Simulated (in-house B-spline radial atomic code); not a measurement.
Successive ionisation energies of americium; each step leads to the configuration of the next row (after the last: [Kr] 4d10 4f14 5s2 5p1/2(2) 5p3/2(3)). Dirac energy differences include first-order Breit, QED and recoil terms. NIST's values go from ground level to ground level; the uncertainty of those that are theory runs from under 0.1 % in few-electron ions to several per cent in heavy many-electron ones. Computed with a B-spline radial code for spherical atoms: Dirac-Hartree-Fock, jj configuration that fills j = l - 1/2 first, finite nuclei.

A number in brackets counts the electrons of a j subshell.

```tsv
ion	configuration	ionisation energy (eV)	tabulated value (eV)	computed minus tabulated (eV)	highest orbital	largest mean radius (bohr)
Am18+	[Xe] 4f14 5d3/2(4) 5d5/2(5)	452.7	451	1.7	5d5/2	0.77502
Am19+	[Xe] 4f14 5d3/2(4) 5d5/2(4)	481.5	481	0.5	5d5/2	0.76739
Am20+	[Xe] 4f14 5d3/2(4) 5d5/2(3)	?	?	?	?	?
Am21+	[Xe] 4f14 5d3/2(4) 5d5/2(2)	?	?	?	?	?
Am22+	[Xe] 4f14 5d3/2(4) 5d5/2(1)	?	?	?	?	?
Am23+	[Xe] 4f14 5d3/2(4)	615.5	616	-0.5	5d3/2	0.72144
Am24+	[Xe] 4f14 5d3/2(3)	646.9	646	0.9	5d3/2	0.71464
Am25+	[Xe] 4f14 5d3/2(2)	678.7	680	-1.3	5d3/2	0.70845
Am26+	[Xe] 4f14 5d3/2(1)	710.8	711	-0.2	5d3/2	0.70242
Am27+	[Xe] 4f14	855.0	870	-15.0	5p3/2	0.66513
```

Question: Fill in the row of Am20+.

Answer: ionisation energy (eV): 510.7; tabulated value (eV): 511; computed minus tabulated (eV): -0.3; highest orbital: 5d5/2; largest mean radius (bohr): 0.76.

Question: Fill in the row of Am21+.

Answer: ionisation energy (eV): 540.4; tabulated value (eV): 541; computed minus tabulated (eV): -0.6; highest orbital: 5d5/2; largest mean radius (bohr): 0.75283.

Question: Fill in the row of Am22+.

Answer: ionisation energy (eV): 570.4; tabulated value (eV): 571; computed minus tabulated (eV): -0.6; highest orbital: 5d5/2; largest mean radius (bohr): 0.74585.

Timing: 11 timed runs behind this needed 0.49 to 1.3 s of wall time each (median 1.1 s), on one thread (processor not recorded).
